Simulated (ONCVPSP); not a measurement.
## What the settings do to the ONCV potential of protactinium (Pa)

Base potential:

ONCVPSP 4.0.1 input, shortened (lines: element, Z, core and valence counts, functional; n l f; lmax; l rc ep ncon nbas qcut; lloc lpopt rc5 dvloc0; l nproj debl; icmod fcfact rcfact), PBE, scalar-relativistic:

```
  Pa 91.00   12    6        4      upf
    1    0    2.00
    2    0    2.00
    2    1    6.00
    3    0    2.00
    3    1    6.00
    3    2   10.00
    4    0    2.00
    4    1    6.00
    4    2   10.00
    4    3   14.00
    5    0    2.00
    5    1    6.00
    5    2   10.00
    5    3    2.00
    6    0    2.00
    6    1    6.00
    6    2    1.50
    7    0    1.50
    3
    0    2.10    0.00    4    8    5.60
    1    2.80    0.00    5   10    5.10
    2    1.45    0.00    4    8    9.50
    3    1.80    0.00    4    8   10.40
    4    4    1.15    2.00
    0    2    2.50
    1    2    1.40
    2    3    1.10
    3    2    3.40
    3    1.75    1.00
```

Cutoffs, loose and tight: the cutoffs (Ha) at which the residual kinetic energy of the hardest occupied pseudo-wave falls to 1 and 0.1 mHa per electron. They do not see the model core or the augmentation charge, which bear on the density cutoff. Test errors are all-electron minus pseudo excitation energies from the reference, over the configurations 5d10 5f2 6s2 6p6 6d1 7s2; 5d10 5f2 6s2 6p6 6d1 7s1; 5d10 5f2 6s2 6p6 6d1 7s0; 5d10 5f2 6s2 6p6 6d1 7s0 7p1. A dash means not determined; rows that change the core or the reference have their own tests.

A true bound ghost makes a file unfit for plane-wave use even where its test errors are small: the radial tests pick states by their node count and pass the ghost by.

```csv
change,outcome,"cutoff, loose","cutoff, tight",bound ghosts,GHOST(+) flags above zero,largest test error (meV)
base,generated,38 Ha,43 Ha,s,p,-7.2
"core correction Teter function, fcfact 1.75, rcfact 0.98",generated,38 Ha,43 Ha,s,p,-7.2
"core correction Teter function, fcfact 1.75, rcfact 1.1",generated,38 Ha,43 Ha,s,p,-7.2
"core correction Teter function, fcfact 1.75, rcfact 1.18",generated,38 Ha,43 Ha,s,p,-7.2
"core correction Teter function, fcfact 1.75, rcfact 1.34",generated,38 Ha,43 Ha,s,p,-7.2
"core correction Teter function, fcfact 1.75, rcfact 1.4",generated,38 Ha,43 Ha,s,p,-7.2
"core correction Teter function, fcfact 1.75, rcfact 1.58",generated,38 Ha,43 Ha,s,p,-7.2
"core correction Teter function, fcfact 1.75, rcfact 1.68",generated,38 Ha,43 Ha,s,p,-7.3
"core correction Teter function, fcfact 1.75, rcfact 1.8",generated,38 Ha,43 Ha,s,p,-7.4
"core correction Teter function, fcfact 1.75, rcfact 1.9",generated,38 Ha,43 Ha,s,p,-7.6
"core correction Teter function, fcfact 1.75, rcfact 2.08",generated,38 Ha,43 Ha,s,p,-8.7
```

Reading the sweep of the rcfact (base included, trends over the rows without a ghost): Bound ghosts are found at 0.98, 1, 1.1, 1.18, 1.34, 1.4, 1.58, 1.68, 1.8, 1.9, 2.08. Every judged row has one, so this setting neither creates nor removes them.

Timing: 9 timed runs behind this needed 5.8 to 6.2 s of wall time each (median 6.1 s), on one thread (processor not recorded).
